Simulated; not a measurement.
Fr XXXIII, configuration [Kr] 4d10 4f9. Calculated with a radial shooting solver on a logarithmic mesh with Libxc functionals: Dirac Kohn-Sham, relativistic LDA (MacDonald-Vosko exchange, VWN5 correlation), spin-unpolarised, spherical densities, finite nucleus; open shells fill j = l - 1/2 first; Fermi nuclear charge, rms radius 5.6951 fm.

Normalised radial functions P(r) = r R(r) (large component), r in bohr:

| r | 4p1/2 | 4f5/2 |
|---|---|---|
| 0.0007472 | 0.0294 | 0.0000 |
| 0.000973 | 0.0378 | 0.0000 |
| 0.001257 | 0.0484 | 0.0000 |
| 0.001624 | 0.0626 | 0.0000 |
| 0.002114 | 0.0821 | 0.0000 |
| 0.002731 | 0.1078 | 0.0000 |
| 0.003528 | 0.1424 | 0.0000 |
| 0.004593 | 0.1908 | 0.0000 |
| 0.005934 | 0.2535 | 0.0001 |
| 0.007665 | 0.3355 | 0.0001 |
| 0.009981 | 0.4421 | 0.0003 |
| 0.01289 | 0.5646 | 0.0008 |
| 0.01679 | 0.6982 | 0.0021 |
| 0.02169 | 0.8070 | 0.0051 |
| 0.02801 | 0.8465 | 0.0121 |
| 0.03648 | 0.7429 | 0.0284 |
| 0.04712 | 0.4348 | 0.0625 |
| 0.06086 | -0.0905 | 0.1314 |
| 0.07925 | -0.7366 | 0.2653 |
| 0.1024 | -1.1711 | 0.4854 |
| 0.1322 | -1.0510 | 0.8105 |
| 0.1722 | -0.1811 | 1.2244 |
| 0.2224 | 1.0417 | 1.5958 |
| 0.2873 | 1.9022 | 1.7752 |
| 0.3741 | 1.8760 | 1.6291 |
| 0.4833 | 1.1866 | 1.1951 |
| 0.6243 | 0.4793 | 0.6622 |
| 0.8129 | 0.1081 | 0.2445 |
| 1.05 | 0.0130 | 0.0565 |
| 1.356 | 0.0007 | 0.0069 |
| 1.766 | 0.0000 | 0.0003 |

4p1/2: eigenvalue -1953.1 eV, 2 radial nodes at r = 0.0586, 0.179 bohr, <r> = 0.340 bohr, 90 % of the charge inside 0.491 bohr. 4f5/2: eigenvalue -1232.0 eV, 0 radial nodes, <r> = 0.353 bohr, 90 % of the charge inside 0.537 bohr.

The calculation behind this took 0.12 s on one thread (processor not recorded).
